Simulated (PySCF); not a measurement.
B(F)3(NH3) (BF3H3N), SMILES FB(F)F.N (of its parts, which are bonded in the computed structure), neutral, multiplicity 1. Geometry optimised at PBE-D3(BJ)/def2-SVP. The isomer is the one that the SMILES or the coordinates give; other isomers of the formula were not compared.

Computed with PBE-D3(BJ)/def2-SVP in PySCF.

Harmonic wavenumbers (cm⁻¹): 88, 260, 260, 424, 436, 436, 657, 760, 760, 870, 1228, 1260, 1260, 1561, 1561, 3381, 3510, 3510. Rotational constants (GHz): 4.815, 4.582, 4.582; symmetry number 3.

Question: Work out the zero-point energy and the ideal-gas rigid-rotor harmonic-oscillator thermochemistry at 298.15 K and 1 atm.

Answer: ZPE = ½ Σ hcν = ½ × 22221 cm⁻¹ = 132.91 kJ/mol. H − E(el) = 150.61 kJ/mol. Entropy in J/(mol K): translation 164.13, rotation 97.84, vibration 44.81, total 306.78. G − E(el) = 59.14 kJ/mol. Cp = 88.45 J/(mol K). Modes under 150 cm⁻¹ make the vibrational entropy uncertain.
